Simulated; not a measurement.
The input:
Input:
```yaml
crystal:
  periodic: [false, false, false]
  atoms:
    - {symbol: Cl, position_ang: [-0.00000000, -0.00000000, -1.74625450]}
    - {symbol: I, position_ang: [0.00000000, 0.00000000, 0.56011937]}
basis:
  gaussian:
    orbitals: def2-SVP
hamiltonian:
  xc: {name: wB97X}
```

Problem. Give the number of basis functions at the level WB97X/def2-SVP.

Solution. 44

Problem. What is the computed total energy (WB97X/def2-SVP)?

Solution. -1515.570929 Ry
